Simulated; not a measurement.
Consider the substitution at a C–Si bond: `C[SiH](O)I` + `O[SiH2][SiH2]O` → `CO[SiH2][SiH2]O` + `O[SiH2]I`.

Isolated molecules relaxed with PBE0-D4/def2-TZVP; ΔE leaves out vibrations. CBS: MP2 limit from def2 TZ/QZ plus the TZ coupled-cluster correction, frozen cores. DFT in def2-TZVPP. Elements past krypton have def2 core potentials. For I outer-core shells are correlated without core-valence functions, which leaves a few kJ/mol of doubt a bond. Each species was taken in one conformer, which may not be the lowest.

`C[SiH](O)I`:

Z-matrix (Å, degrees):
```
C
Si 1 1.854
H 1 1.092 2 110.3
H 1 1.094 2 109.8 3 119.7
H 1 1.092 2 111.2 3 -120.0
O 2 1.638 1 113.4 3 -177.4
I 2 2.460 1 107.8 3 61.1
H 2 1.478 1 112.6 3 -57.5
H 6 0.959 2 118.4 1 -72.2
```

`O[SiH2][SiH2]O`:

```xyz
10

O    -1.360   -0.033   -1.087
Si   -0.992    0.171    0.526
Si    1.345   -0.097    0.408
O     1.662   -0.243   -1.206
H    -2.275    0.037   -1.363
H    -1.697   -0.841    1.365
H    -1.441    1.511    1.004
H     1.804   -1.307    1.145
H     2.080    1.069    0.967
H     0.874   -0.265   -1.758
```

`CO[SiH2][SiH2]O`:

Z-matrix (Å, degrees):
```
C
O 1 1.409
H 1 1.096 2 111.4
H 1 1.091 2 108.3 3 119.3
H 1 1.096 2 111.4 3 -121.3
Si 2 1.648 1 122.6 3 62.6
Si 6 2.349 2 106.9 1 178.6
H 6 1.495 2 110.4 1 56.1
H 6 1.498 2 110.5 1 -60.8
O 7 1.656 6 111.0 2 172.2
H 7 1.484 6 111.3 2 -70.7
H 7 1.492 6 109.0 2 49.2
H 10 0.958 7 117.4 6 -62.3
```

`O[SiH2]I`:

Cartesian coordinates in Å:
```
O 1.045 -0.203 0.833
Si -0.187 0.348 -0.090
I -0.624 -1.143 -1.979
H 0.986 -1.093 1.187
H -1.462 0.431 0.660
H 0.241 1.660 -0.612
```

| level | ΔE (kJ/mol) |
| --- | --- |
| r2SCAN-D4 | 111.7 |
| ωB97X-V | 104.8 |
| B2PLYP | 104.4 |
| HF/def2-QZVPP | 88.4 |

Task: What does CCSD(T)/CBS give? (Best estimate.)

Result: the program gave: +111.7 kJ/mol. The listed levels differ from it by 0.0, -6.9, -7.3, -23.3 kJ/mol.

Largest T1 diagnostic among the species: 0.012.

The D4 term adds +4.3 kJ/mol with B3LYP and +2.2 kJ/mol with PBE0; it sums over pairs of atoms, weighted by their polarisabilities, and B3LYP, whose exchange is more repulsive, gets the larger term. In def2-TZVPP, CCSD(T) changes the Hartree–Fock value by +18.0 kJ/mol (the triples alone add +1.8 kJ/mol) and MP2 changes it by +26.0 kJ/mol.

B3LYP here is the variant with VWN-RPA as its local correlation; programs differ in this.

CCSD(T)/CBS has its own doubt, a few kJ/mol and more with outer-core shells, so smaller differences from it don't rank the levels.

Wall times of runs on species here (6 to 13 atoms): PBE0-D4/def2-TZVPP single point (4 runs), 2.5 to 14 s each on 2 to 4 threads, plus one NVIDIA H100 GPU for one of the runs; wB97X-V/def2-TZVPP single point (4 runs), 4.1 to 16 s each on 2 to 4 threads, plus one NVIDIA H100 GPU for one of the runs; PBE0-D4/def2-TZVP relaxation (4 runs), 21 s to 1.9 min each on 2 to 4 threads, plus one NVIDIA H100 GPU for one of the runs; PBE0-D4/def2-TZVP vibrational analysis (2 runs), 1.7 to 3 min each on 2 threads. They ran on various AMD EPYC and Arm Neoverse processors (where recorded). Some hosts and some GPUs were shared, and the program was a development build.
